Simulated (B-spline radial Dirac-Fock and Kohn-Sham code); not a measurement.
# Pa 7s: cross section and angular parameters

System: neutral protactinium, configuration 1s2 2s2 2p6 3s2 3p6 3d10 4s2 4p6 4d10 4f14 5s2 5p6 5d10 5f2 6s2 6p6 6d1 7s2; threshold 5.43 eV (orbital energy of the model). These are calculated numbers from a B-spline atomic structure program; the model is Dirac-Hartree-Slater photoionisation with a Latter tail; cross sections with all multipoles, angular parameters from the dipole term and its interference with E2.

Input file task.json (cfg lists n, l and occupation; rrms is the nuclear radius in fm):

```json
{"items": [{
  "Z": 91,
  "q": 0,
  "cfg": [[1, 0, 2], [2, 0, 2], [2, 1, 6], [3, 0, 2], [3, 1, 6], [3, 2, 10], [4, 0, 2], [4, 1, 6], [4, 2, 10], [4, 3, 14], [5, 0, 2], [5, 1, 6], [5, 2, 10], [5, 3, 2], [6, 0, 2], [6, 1, 6], [6, 2, 1], [7, 0, 2]],
  "A": 231,
  "rrms": 5.6995,
  "do": "xps",
  "hv": [60, 70.9, 75.1, 76.1, 97.7, 109.0, 138.0, 150, 160.0, 200, 280.0, 331.0, 348.0, 430.0, 451.0, 561.0, 760.0, 800, 923.0, 946.0, 1300.0, 1500.0, 1730.0, 2000, 5750.0, 7920.0, 9251.7, 9490.0, 12000, 15000],
  "edges": {"K": 112601.0, "L1": 21105.0, "L2": 20314.0, "L3": 16733.0, "M1": 5367.0, "M2": 5001.0, "M3": 4174.0, "M4": 3611.0, "M5": 3442.0, "N1": 1387.0, "N2": 1224.0, "N3": 1007.0, "N4": 743.0, "N5": 708.0, "N6": 371.0, "N7": 360.0, "O1": 310.0, "O2": 232.0, "O3": 187.0, "O4": 94.0, "O5": 94.0}
}]}
```

Run with: `python xray2_run.py task.json out`

| hν (eV) | σ (kb) | β | γ |
| --- | --- | --- | --- |
| 60 | 16.9 | -0.371 | -0.089 |
| 70.9 | 13.6 | -0.123 | -0.079 |
| 75.1 | 12.7 | -0.040 | -0.073 |
| 76.1 | 12.5 | -0.021 | -0.071 |
| 97.7 | 9.22 | 0.309 | -0.030 |
| 109 | 8.09 | 0.441 | -0.007 |
| 138 | 6.12 | 0.697 | 0.051 |
| 150 | 5.55 | 0.777 | 0.074 |
| 160 | 5.14 | 0.835 | 0.093 |
| 200 | 3.92 | 1.013 | 0.161 |
| 280 | 2.58 | 1.222 | 0.265 |
| 331 | 2.08 | 1.306 | 0.318 |
| 348 | 1.94 | 1.329 | 0.334 |
| 430 | 1.46 | 1.413 | 0.397 |
| 451 | 1.36 | 1.430 | 0.411 |
| 561 | 1.00 | 1.498 | 0.466 |
| 760 | 0.644 | 1.576 | 0.528 |
| 800 | 0.597 | 1.588 | 0.537 |
| 923 | 0.483 | 1.618 | 0.558 |
| 946 | 0.465 | 1.623 | 0.561 |
| 1300 | 0.286 | 1.678 | 0.580 |
| 1500 | 0.228 | 1.699 | 0.575 |
| 1730 | 0.182 | 1.718 | 0.563 |
| 2000 | 0.145 | 1.736 | 0.542 |
| 5750 | 0.0244 | 1.827 | 0.128 |
| 7920 | ? | ? | ? |
| 9251.7 | 0.0103 | 1.852 | -0.106 |
| 9490 | 0.00985 | 1.853 | -0.116 |
| 12000 | 0.00633 | 1.862 | -0.184 |
| 15000 | 0.00411 | 1.868 | -0.198 |

**Question.** Give the values at 7920 eV.

**Answer.** σ = 0.0138 kb, β = 1.845, γ = -0.038. For an s subshell δ is negligible.
